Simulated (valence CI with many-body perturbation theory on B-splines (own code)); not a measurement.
**Ra⁸²⁺: electric-dipole lines**

Method: configuration interaction combined with many-body perturbation theory (CI+MBPT): four valence electrons over a frozen Dirac-Fock core [He], a basis of 11 s, 11 p, 10 d, 8 f, 5 g, 2 h functions for each j, with the one-electron correlation potential Σ1, the two-electron term Σ2, the three-electron term Σ3, Breit, model QED; selected CI, second order for the rest, scaled by the run's own slope (own B-spline code, finite nucleus).

The last digits are not significant, and no measured levels were compared; by estimate large intervals hold to a few tenths of a per cent, small ones and those within an open d or f shell to about a per cent. Among the levels kept, up to 1100 cm⁻¹ of a level comes from second order outside the variational space, and about a tenth of that is noise between levels of different J, which matters for small intervals.

Lines 1 to 50 of 600 in falling wavelength, among levels below 185480 × 10³ cm⁻¹, chosen from the strongest by gf and those to the six lowest levels. Wavelengths and rates use the calculated energies. Electric multipoles are in the length gauge, E1 and E2 with the static RPA response of the core. Weak lines are less certain than strong ones. Lines between different terms over intervals too small for the method are left out, as are lines whose strength nearly cancels. The highest levels of a list are the least certain.

Levels are named by their leading jj configuration (3d3/2^4 stands for four electrons in 3d with j = 3/2), which in mixed levels can hold well under half, so a name can repeat and another be missing. Letters in brackets count levels of one name in rising energy.

| λ vac (Å) | Upper | Lower | A (s⁻¹) | S (a.u.) |
| --- | --- | --- | --- | --- |
| 235.3 | (2s 2p1/2^2 4p1/2) J=1 | (2s 2p1/2^2 4s) J=1 | 2.13e+09 | 4.11e-02 |
| 214.1 | (2s 2p1/2^2 4f7/2) J=3 | (2s 2p1/2^2 4d5/2) J=2 | 3.04e+09 | 1.03e-01 |
| 195.6 | (2s 2p1/2^2 4f7/2) J=4 | (2s 2p1/2^2 4d5/2) J=3 | 4.18e+09 | 1.39e-01 |
| 193.6 | (2s^2 2p1/2 4f7/2) J=4 | (2s^2 2p1/2 4d5/2) J=3 | 4.30e+09 | 1.39e-01 |
| 189.6 | (2s^2 2p1/2 4f7/2) J=3 | (2s^2 2p1/2 4d5/2) J=2 | 4.36e+09 | 1.03e-01 |
| 109.3 | (2s 2p3/2^2 3p1/2) J=3 | (2s 2p3/2^2 3s) J=2 [a] | 4.67e+09 | 2.10e-02 |
| 108.7 | (2s^2 2p1/2 4f5/2) J=2 | (2s^2 2p1/2 4d3/2) J=1 | 1.99e+10 | 6.32e-02 |
| 104.6 | (2s 2p1/2^2 4f5/2) J=3 | (2s 2p1/2^2 4d3/2) J=2 | 2.53e+10 | 1.00e-01 |
| 102.5 | (2s 2p1/2^2 4f5/2) J=2 | (2s 2p1/2^2 4d3/2) J=1 | 2.43e+10 | 6.46e-02 |
| 100.0 | (2s 2p1/2 2p3/2 3p1/2) J=3 | (2s 2p1/2 2p3/2 3s) J=3 | 5.26e+09 | 1.82e-02 |
| 99.77 | (2s^2 2p1/2 4f5/2) J=3 | (2s^2 2p1/2 4d3/2) J=2 | 2.92e+10 | 1.00e-01 |
| 91.51 | (2s 2p1/2^2 4d5/2) J=3 | (2s 2p1/2^2 4p3/2) J=2 | 6.40e+10 | 1.70e-01 |
| 90.70 | (2s^2 2p1/2 4d5/2) J=2 | (2s^2 2p1/2 4p3/2) J=1 | 5.64e+10 | 1.04e-01 |
| 89.71 | (2s^2 2p1/2 4d5/2) J=3 | (2s^2 2p1/2 4p3/2) J=2 | 6.72e+10 | 1.68e-01 |
| 88.77 | (2s 2p1/2^2 4d5/2) J=2 | (2s 2p1/2^2 4p3/2) J=1 | 6.37e+10 | 1.10e-01 |
| 81.81 | (2s 2p3/2^2 3p1/2) J=3 | (2s 2p3/2^2 3s) J=3 | 9.83e+09 | 1.86e-02 |
| 81.77 | (2s 2p3/2^2 3p1/2) J=2 [a] | (2s 2p3/2^2 3s) J=3 | 1.68e+10 | 2.27e-02 |
| 68.40 | (2s 2p1/2 2p3/2 3p1/2) J=2 [b] | (2s 2p1/2 2p3/2 3s) J=3 | 2.48e+10 | 1.96e-02 |
| 41.17 | (2p1/2^2 2p3/2 3d5/2) J=2 | (2p1/2^2 2p3/2 3p3/2) J=2 | 5.89e+10 | 1.01e-02 |
| 40.93 | (2s 2p1/2 2p3/2 3d5/2) J=5 | (2s^2 2p3/2 3d5/2) J=4 | 7.85e+10 | 2.92e-02 |
| 40.66 | (2p1/2^2 2p3/2 3d5/2) J=1 | (2p1/2^2 2p3/2 3p3/2) J=0 | 9.11e+10 | 9.06e-03 |
| 40.32 | (2s 2p1/2 2p3/2 3d5/2) J=4 [b] | (2s^2 2p3/2 3d5/2) J=3 | 4.59e+10 | 1.34e-02 |
| 40.04 | (2s^2 2p3/2 3d5/2) J=2 | (2s^2 2p3/2 3p3/2) J=2 | 4.64e+10 | 7.35e-03 |
| 39.31 | (2s 2p1/2 2p3/2^2) J=2 [a] | (2s^2 2p3/2^2) J=2 | 4.19e+09 | 6.28e-04 |
| 38.77 | (2p1/2^2 2p3/2 3d5/2) J=3 | (2p1/2^2 2p3/2 3p3/2) J=2 | 1.74e+11 | 3.51e-02 |
| 38.62 | (2s 2p1/2^2 3d5/2) J=3 | (2s 2p1/2^2 3p3/2) J=2 | 2.10e+11 | 4.19e-02 |
| 38.43 | (2s 2p1/2 2p3/2 3d5/2) J=2 [d] | (2s 2p1/2 2p3/2 3p3/2) J=1 [d] | 1.35e+11 | 1.89e-02 |
| 38.43 | (2p1/2^2 2p3/2 3d5/2) J=4 | (2p1/2^2 2p3/2 3p3/2) J=3 | 2.18e+11 | 5.51e-02 |
| 38.22 | (2s 2p1/2 2p3/2 3d5/2) J=2 [c] | (2s 2p1/2 2p3/2 3p3/2) J=1 [c] | 1.41e+11 | 1.94e-02 |
| 38.18 | (2s 2p1/2 2p3/2 3d5/2) J=3 [b] | (2s 2p1/2 2p3/2 3p3/2) J=3 [b] | 8.60e+10 | 1.65e-02 |
| 38.05 | (2s 2p1/2 2p3/2 3d5/2) J=4 [a] | (2s 2p1/2 2p3/2 3p3/2) J=3 [a] | 2.02e+11 | 4.94e-02 |
| 37.99 | (2s^2 2p1/2 3d5/2) J=2 | (2s^2 2p1/2 3p3/2) J=1 | 1.43e+11 | 1.93e-02 |
| 37.93 | (2s 2p1/2 2p3/2 3d5/2) J=3 [c] | (2s 2p1/2 2p3/2 3p3/2) J=2 [c] | 1.56e+11 | 2.94e-02 |
| 37.89 | (2s 2p1/2 2p3/2 3d5/2) J=3 [d] | (2s 2p1/2 2p3/2 3p3/2) J=2 [d] | 1.75e+11 | 3.29e-02 |
| 37.75 | (2s 2p1/2 2p3/2 3d5/2) J=4 [b] | (2s 2p1/2 2p3/2 3p3/2) J=3 [b] | 1.16e+11 | 2.78e-02 |
| 37.66 | (2s^2 2p3/2 3d5/2) J=3 | (2s^2 2p3/2 3p3/2) J=2 | 1.68e+11 | 3.11e-02 |
| 37.59 | (2s 2p1/2 2p3/2 3d5/2) J=3 [a] | (2s 2p1/2 2p3/2 3p3/2) J=2 [a] | 1.50e+11 | 2.76e-02 |
| 37.58 | (2s 2p1/2 2p3/2 3d5/2) J=2 [b] | (2s 2p1/2 2p3/2 3p3/2) J=1 [b] | 6.21e+10 | 8.14e-03 |
| 37.47 | (2s 2p1/2 2p3/2 3d5/2) J=4 [c] | (2s 2p1/2 2p3/2 3p3/2) J=3 [c] | 2.14e+11 | 5.01e-02 |
| 37.30 | (2s 2p1/2 2p3/2 3d5/2) J=1 [c] | (2s 2p1/2 2p3/2 3p3/2) J=0 [b] | 9.60e+10 | 7.38e-03 |
| 37.22 | (2s 2p1/2 2p3/2 3d5/2) J=5 | (2s 2p1/2 2p3/2 3p3/2) J=4 | 1.28e+11 | 3.57e-02 |
| 37.21 | (2s 2p1/2 2p3/2 3d5/2) J=1 [a] | (2s 2p1/2 2p3/2 3p3/2) J=0 [a] | 9.56e+10 | 7.29e-03 |
| 37.13 | (2s^2 2p1/2 3d5/2) J=3 | (2s^2 2p1/2 3p3/2) J=2 | 2.17e+11 | 3.83e-02 |
| 36.85 | (2s 2p1/2^2 3d5/2) J=2 | (2s 2p1/2^2 3p3/2) J=1 | 2.09e+11 | 2.58e-02 |
| 36.63 | (2s 2p1/2 2p3/2 3d5/2) J=3 [b] | (2s 2p1/2 2p3/2 3p3/2) J=2 [b] | 8.31e+10 | 1.41e-02 |
| 36.63 | (2p1/2^2 2p3/2 3d5/2) J=2 | (2p1/2^2 2p3/2 3p3/2) J=1 | 1.56e+11 | 1.90e-02 |
| 36.57 | (2s^2 2p3/2 3d5/2) J=4 | (2s^2 2p3/2 3p3/2) J=3 | 2.41e+11 | 5.23e-02 |
| 35.99 | (2s 2p1/2 2p3/2 3d5/2) J=2 [a] | (2s 2p1/2 2p3/2 3p3/2) J=1 [a] | 1.47e+11 | 1.69e-02 |
| 35.81 | (2s 2p1/2 2p3/2 3d5/2) J=1 [b] | (2s 2p1/2 2p3/2 3p3/2) J=1 [b] | 1.25e+11 | 8.52e-03 |
| 35.61 | (2s^2 2p3/2 3d5/2) J=2 | (2s^2 2p3/2 3p3/2) J=1 | 1.62e+11 | 1.81e-02 |

Cost: the run behind this took 90 s of wall time on one thread of Arm Neoverse V2. The host was shared, so the time is rough.
